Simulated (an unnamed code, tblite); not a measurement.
Species of one formula, C$_{4}$H$_{4}$CuO$_{10}$²⁻ (doublet), each relaxed with r2SCAN-D4/def2-SVP in the unnamed code.

The xTB rows come from tblite. Correlated methods freeze 23 core orbitals. Single mean-field runs in def2-TZVP are fitted with def2-universal-jkfit. A multiply charged anion in the gas phase is held together partly by the finite basis.

Run but left out: HF/STO-3G (A: ⟨S²⟩ 2.32, where a pure state has 0.75).

A: At PBE-D4/def2-SVP, PBE-D4/def2-TZVP, r2SCAN-D4/def2-TZVP, PBE0-D4/def2-SVP the highest occupied level of the charge -2 doublet lies above zero (up to 2.63 eV). It is a level of α spin, whose loss leaves a singlet; that state wasn't run at this geometry and level. The electron is either unbound and held by the finite basis, or the level is raised by self-interaction error. B: At PBE-D4/def2-SVP, PBE-D4/def2-TZVP, r2SCAN-D4/def2-TZVP, PBE0-D4/def2-SVP the highest occupied level of the charge -2 doublet lies above zero (up to 2.56 eV). It is a level of α spin, whose loss leaves a singlet; that state wasn't run at this geometry and level. The electron is either unbound and held by the finite basis, or the level is raised by self-interaction error.

Other spin states weren't relaxed.

A:

```
atom   x (Å)   y (Å)   z (Å)
  C1  -1.808  -1.875  -0.438
  C2  -1.789  -1.341  -1.917
  C3   2.583   0.889   0.603
  C4   2.705   1.245  -0.921
 Cu5   0.302  -0.052  -0.634
  O6  -0.549   0.054   2.617
  O7  -1.360   1.611   0.456
  O8  -0.904  -1.318   0.318
  O9  -2.620  -2.713  -0.069
 O10  -2.571  -1.797  -2.746
 O11  -0.920  -0.408  -2.126
 O12   1.514   0.201   0.889
 O13   3.432   1.237   1.414
 O14   3.704   1.824  -1.340
 O15   1.692   0.876  -1.633
 H16   0.364   0.178   2.263
 H17  -0.834  -0.668   2.014
 H18  -1.114   1.135   1.289
 H19  -1.826   0.922  -0.039
```

B:

Cartesian coordinates in Å:
```
C -0.043 1.994 1.907
C -0.872 2.528 0.683
C 0.038 -1.991 -1.902
C 0.867 -2.524 -0.678
Cu 0.003 0.004 0.000
O -2.346 -0.358 1.430
O 2.356 0.346 -1.444
O 0.318 0.750 1.794
O 0.187 2.715 2.870
O -1.303 3.674 0.669
O -1.063 1.639 -0.248
O -0.315 -0.744 -1.792
O -0.199 -2.714 -2.861
O 1.292 -3.673 -0.660
O 1.066 -1.633 0.249
H -2.299 0.330 0.741
H -1.514 -0.177 1.904
H 1.520 0.170 -1.911
H 2.305 -0.336 -0.750
```

Question: Estimate their order by electronic energy at RPA@PBE/def2-TZVP, counted from the lowest.

Answer: A (0.0) < B (6.1), in kcal/mol.

Question: Do the other levels pick the same lowest one?

Answer: All that were run do. Energies above each level's lowest (kcal/mol):

```json
{"level": "GFN1-xTB", "A": "0.0", "B": "8.0"}
{"level": "GFN2-xTB", "A": "0.0", "B": "7.3"}
{"level": "HF/def2-TZVP", "A": "0.0", "B": "7.8"}
{"level": "PBE-D4/def2-SVP", "A": "0.0", "B": "8.6"}
{"level": "PBE-D4/def2-TZVP", "A": "0.0", "B": "7.1"}
{"level": "r2SCAN-D4/def2-TZVP", "A": "0.0", "B": "6.6"}
{"level": "PBE0-D4/def2-SVP", "A": "0.0", "B": "8.7"}
{"level": "PBE0-D4/def2-TZVP", "A": "0.0", "B": "7.5"}
{"level": "CAM-B3LYP-D4/def2-TZVP", "A": "0.0", "B": "8.4"}
{"level": "RPA@PBE/def2-TZVP", "A": "0.0", "B": "6.1"}
{"level": "MP2/def2-TZVP", "A": "0.0", "B": "7.3"}
```
Point groups (tolerance 0.1 Å): A not assigned, B C2h. A and B have the same bonds, so they are conformers or stereoisomers.

Timing (inputs of 19 atoms), wall time on AMD EPYC 7R13: PBE-D4/def2-SVP single point in the unnamed code (2 runs), 7 to 8 s each on one NVIDIA H100 GPU, with 2 threads; PBE-D4/def2-TZVP single point in the unnamed code (2 runs), 7.5 to 11 s each on one NVIDIA H100 GPU, with 2 threads; PBE0-D4/def2-TZVP single point in the unnamed code (2 runs), 8 to 11 s each on one NVIDIA H100 GPU, with 2 threads; PBE0-D4/def2-SVP single point in the unnamed code (2 runs), 7.5 to 12 s each on one NVIDIA H100 GPU, with 2 threads; r2SCAN-D4/def2-TZVP single point in the unnamed code (2 runs), 8 to 12 s each on one NVIDIA H100 GPU, with 2 threads. Each time covers all that its run computed. The hosts and some GPUs were shared, and the unnamed code was a development build.
